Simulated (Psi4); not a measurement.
Here is a job for Psi4.
```
memory 2 GB

molecule {
-1 4
Si    0.06934238   -0.44293770    0.00358120
O    -0.17097170    1.09211434   -0.00882986
H    -1.00009541   -1.45561993   -0.00045378
H     1.39707565   -1.08016707    0.02095588
}

set {
  basis def2-svp
  reference uks
}

energy('svwn')
print_variables()
```

Task: Give the nuclear repulsion energy at the level Psi4 with SVWN/def2-SVP.

Result: 51.5822 Eh

Task: What total energy does SVWN/def2-SVP give?

Result: -364.3175 Eh

Task: Predict the <S^2> from SVWN/def2-SVP.

Result: 3.752

Task: Predict the number of basis functions from SVWN/def2-SVP.

Result: 42

A gas-phase anion may not be bound at this level; its values then depend on the basis.

These values belong to the state on which the SCF converged, which isn't shown to be the lowest.
